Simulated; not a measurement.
The numbers below are computed, except where a source is named.
Sg IV, configuration [Rn] 5f14 6d3 (the NIST ground configuration). Code: a radial shooting solver on a logarithmic mesh with Libxc functionals. Model: Dirac Kohn-Sham, PBEsol, spin-unpolarised, spherical densities, finite nucleus; open shells fill j = l - 1/2 first; Fermi nuclear charge, rms radius 5.97 fm (estimated from 0.836 A^(1/3) + 0.57 fm).

Unscreened Slater integrals over Kohn-Sham orbitals (eV). Large and small components are both included. Empty in this configuration: 6d5/2.

integral,value
"F0(6d3/2,6d3/2)",12.745
"F2(6d3/2,6d3/2)",6.8332
"F0(6d3/2,5f7/2)",15.787
"F2(6d3/2,5f7/2)",4.9380
"G3(6d3/2,5f7/2)",1.8048
"G5(6d3/2,5f7/2)",1.4013
"F0(6d3/2,5f5/2)",15.841
"F2(6d3/2,5f5/2)",4.8145
"G1(6d3/2,5f5/2)",2.0287
"G3(6d3/2,5f5/2)",1.6793
"F0(6d3/2,6p3/2)",14.392
"F2(6d3/2,6p3/2)",7.2872
"G1(6d3/2,6p3/2)",8.6460
"G3(6d3/2,6p3/2)",5.4098
"F0(6d3/2,6d5/2)",12.400
"F2(6d3/2,6d5/2)",6.6356
"G2(6d3/2,6d5/2)",6.6110
"G4(6d3/2,6d5/2)",4.4269
"F0(5f7/2,5f7/2)",28.178
"F2(5f7/2,5f7/2)",14.157
"F4(5f7/2,5f7/2)",9.3372
"F6(5f7/2,5f7/2)",6.8962
"F0(5f7/2,5f5/2)",28.553
"F2(5f7/2,5f5/2)",14.345
"F4(5f7/2,5f5/2)",9.4656
"G2(5f7/2,5f5/2)",14.312
"G4(5f7/2,5f5/2)",9.4472
"G6(5f7/2,5f5/2)",6.9802
"F0(5f7/2,6p3/2)",20.081
"F2(5f7/2,6p3/2)",8.0859
"G2(5f7/2,6p3/2)",4.2615
"G4(5f7/2,6p3/2)",3.2981
"F0(5f7/2,6d5/2)",15.058
"F2(5f7/2,6d5/2)",4.4454
"F4(5f7/2,6d5/2)",2.2212
"G1(5f7/2,6d5/2)",1.8099
"G3(5f7/2,6d5/2)",1.5117
"G5(5f7/2,6d5/2)",1.1844
"F0(5f5/2,5f5/2)",28.944
"F2(5f5/2,5f5/2)",14.556
"F4(5f5/2,5f5/2)",9.6123
"F0(5f5/2,6p3/2)",20.195
"F2(5f5/2,6p3/2)",7.9589
"G2(5f5/2,6p3/2)",4.0026
"G4(5f5/2,6p3/2)",3.1289
"F0(5f5/2,6d5/2)",15.106
"F2(5f5/2,6d5/2)",4.3282
"F4(5f5/2,6d5/2)",2.1300
"G1(5f5/2,6d5/2)",1.6429
"G3(5f5/2,6d5/2)",1.4031
"G5(5f5/2,6d5/2)",1.1074
"F0(6p3/2,6p3/2)",17.142
"F2(6p3/2,6p3/2)",9.4015
"F0(6p3/2,6d5/2)",13.863
"F2(6p3/2,6d5/2)",6.8156
"G1(6p3/2,6d5/2)",7.7335
"G3(6p3/2,6d5/2)",4.8516
"F0(6d5/2,6d5/2)",12.087
"F2(6d5/2,6d5/2)",6.4896
"F4(6d5/2,6d5/2)",4.3437

The calculation behind this needed 0.28 s (wall time) on one thread (processor not recorded).
